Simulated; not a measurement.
Reactions of `[SiH3][Al]1[O][SiH2]1`.

Gas-phase electronic energies from the program, PBE0-D4/def2-TZVP geometries. CCSD(T)/CBS is the MP2 limit (def2-TZVPP, def2-QZVPP) plus CCSD(T) − MP2 in def2-TZVPP, frozen cores. DFT in def2-TZVPP. B3LYP here is the variant with VWN-RPA as its local correlation; programs differ in this. Elements past krypton have def2 core potentials. For Ge, Se, Sn outer-core shells are correlated without core-valence functions, which leaves a few kJ/mol of doubt a bond. Scalar relativity is left out up to krypton. Each species was taken in one conformer, which may not be the lowest.

```tsv
reaction	B3LYP-D4 (kJ/mol)
`[SiH3][Al]1[O][SiH2]1` + `[OH][GeH]([OH])[OH]` → `[OH][GeH]([OH])[O][SiH3]` + `[O]1[AlH][SiH2]1`	-86
`[SiH3][Al]1[O][SiH2]1` + `N=C(N)[SeH]` → `N=C(N)[Se][SiH3]` + `[O]1[AlH][SiH2]1`	-45
`[SiH3][Al]1[O][SiH2]1` + `CCB(O)S` → `CCB(S)O[SiH3]` + `[O]1[AlH][SiH2]1`	-73
`[SiH3][Al]1[O][SiH2]1` + `[OH][Sn][F]` → `[F][Sn][O][SiH3]` + `[O]1[AlH][SiH2]1`	-97
`[SiH3][Al]1[O][SiH2]1` + `BN[SiH3]` → `BN([SiH3])[SiH3]` + `[O]1[AlH][SiH2]1`	-22
`[SiH3][Al]1[O][SiH2]1` + `NC(O)=S` → `OC(=S)N[SiH3]` + `[O]1[AlH][SiH2]1`	-37
```

Problem. Give the CCSD(T)/CBS values in the same order. (Estimate.)

Solution. The program gave: -86, -49, -71, -97, -25, -41 kJ/mol.

Largest T1 diagnostic: 0.018, for `[OH][Sn][F]`.

Wall-clock times of runs on species here (4 to 15 atoms): PBE0-D4/def2-TZVPP single point (14 runs), 0.7 to 14 s each on 2 to 4 threads, plus one NVIDIA H100 GPU for one of the runs; PBE0-D4/def2-TZVP vibrational analysis (9 runs), 15 s to 3.5 min each on 2 to 4 threads. They ran on various AMD EPYC, Arm Neoverse and Intel Xeon processors (where recorded). Some hosts and some GPUs were shared with other jobs. The program was a development build.
